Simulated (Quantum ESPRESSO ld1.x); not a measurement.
Task: The mean radii <r> (bohr) of the occupied orbitals of an atom or ion are listed with their occupations. Calculated with ld1.x of Quantum ESPRESSO 7.5: Dirac Kohn-Sham, revPBE, spin-unpolarised, spherical densities, point nucleus.

| orbital | occ. | <r> |
|---|---|---|
| 1s1/2 | 2 | 0.01455 |
| 2s1/2 | 2 | 0.06040 |
| 2p1/2 | 2 | 0.04919 |
| 2p3/2 | 4 | 0.05888 |
| 3s1/2 | 2 | 0.1568 |
| 3p1/2 | 2 | 0.1477 |
| 3p3/2 | 4 | 0.1650 |
| 3d3/2 | 4 | 0.1426 |
| 3d5/2 | 6 | 0.1478 |
| 4s1/2 | 2 | 0.3360 |
| 4p1/2 | 2 | 0.3341 |
| 4p3/2 | 4 | 0.3657 |
| 4d3/2 | 4 | 0.3599 |
| 4d5/2 | 6 | 0.3690 |
| 4f5/2 | 4.28571 | 0.3495 |
| 4f7/2 | 5.71429 | 0.3536 |

Name the element and its charge. Open shells, if any, are shared by 2j + 1.

Result: Z = 88, radium, charge +32: Ra32+ in [Kr] 4d10 4f10. The 1s radius gives Z: for a bare nucleus <r> = (2 gamma + 1)/(2Z) with gamma = sqrt(1 - (Z/c)^2), 0.01439 bohr for Z = 88, and screening makes it slightly larger (0.01455 here). The occupations add up to 56, and the charge is Z minus that.

The run behind this took 0.83 s (wall time) on one thread (processor not recorded).
